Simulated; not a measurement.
Results of a calculation; reference values are marked as such.
Problem. Successive ionisation energies (eV) of one element, from differences of total energies of ions in their ground configurations, starting at charge 88: 13265.9, 15363.4, 15581.1, 16046.0, 16236.5, 32363, 32860, 33359, 33858, 41619, 42286, 43163, 43650, 170211, 172568. Code: a radial shooting solver on a logarithmic mesh with Libxc functionals. Model: Dirac Kohn-Sham, relativistic LDA (MacDonald-Vosko exchange, VWN5 correlation), spin-unpolarised, spherical densities, finite nucleus; open shells fill j = l - 1/2 first; Fermi nuclear charge, rms radius 5.95 fm (estimated from 0.836 A^(1/3) + 0.57 fm). Which element is it?

Solution. Lawrencium (Z = 103). The first species listed is Lr88+ in [Ne] 3s2 3p3, the last Lr102+ in 1s1.

Timing: 15 timed runs behind this took 0.01 to 0.05 s of wall time each (median 0.03 s), on one thread (processor not recorded).
